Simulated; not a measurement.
`C=N[SiH2]Cl` + HBr → `C=N[SiH2]Br` + HCl at 600 K and 1 bar (ligand exchange at the Si–Cl bond).

Calculated with an electronic-structure code (gas phase, PBE0-D4/def2-TZVP geometries, no zero-point term in ΔE). CCSD(T)/CBS is the MP2 limit (def2-TZVPP, def2-QZVPP) plus CCSD(T) − MP2 in def2-TZVPP, frozen cores. This one scheme is used for every species. For Br outer-core shells are correlated without core-valence functions, which leaves a few kJ/mol of doubt a bond. Scalar relativity is left out up to krypton. Each species was taken in one conformer, which may not be the lowest.

```csv
species,CCSD(T)/CBS energy (Eh),H − E (kJ/mol),S (J/(mol·K))
`C=N[SiH2]Cl`,-844.05696,178.8,383.6
HBr,-2573.91920,33.5,219.1
`C=N[SiH2]Br`,-2957.59030,177.7,399.6
HCl,-460.38127,35.4,207.2
```

H − E and S are ideal-gas, rigid-rotor, harmonic terms from PBE0-D4/def2-TZVP, for one conformer and one mirror image of each species. 1 Eh = 2625.50 kJ/mol, R = 8.31446 J/(mol·K).

Problem. By hand: ΔE, ΔH, ΔS and ΔG.

Solution. ΔE = (-2957.59030) + (-460.38127) − (-844.05696) − (-2573.91920) = 0.00459 Eh = 12.1 kJ/mol. Δ(H − E) = 177.7 + 35.4 − 178.8 − 33.5 = 0.8, so ΔH = 12.9 kJ/mol. ΔS = 399.6 + 207.2 − 383.6 − 219.1 = 4.1 J/(mol·K). ΔG = 12.9 − 600 × (4.1)/1000 = 10.4 kJ/mol.

Problem. By hand: the equilibrium constant, and the temperature at which ΔG would vanish if ΔH and ΔS stayed fixed.

Solution. log₁₀ K = −ΔG/(RT ln 10) = -0.9. ΔG = 0 at ΔH/ΔS = 3146 K, far beyond where these terms or the molecules hold.

The number of gas molecules stays the same, so ΔS is small and ΔH decides. A doubt of 5 kJ/mol in ΔE shifts log₁₀ K by 0.4 here. Other conformers and mirror images would add mixing entropy, several J/(mol·K) or more a flexible species. These are equilibria of isolated gas molecules and say nothing of rates. Largest T1 diagnostic: 0.012 (customary marks: 0.02 for closed shells, 0.045 for open ones).

Wall times of runs on species here (2 to 8 atoms): PBE0-D4/def2-TZVPP single point (4 runs), 0.2 to 3.5 s each; PBE0-D4/def2-TZVP relaxation (4 runs), 0.65 to 37 s each; MP2/def2-QZVPP single point (2 runs), 11 to 20 s each; PBE0-D4/def2-TZVP vibrational analysis (4 runs), 1.5 s to 2 min each. They ran on 2 to 4 threads of various AMD EPYC and Arm Neoverse processors (where recorded). Some hosts were shared, and the program was a development build.
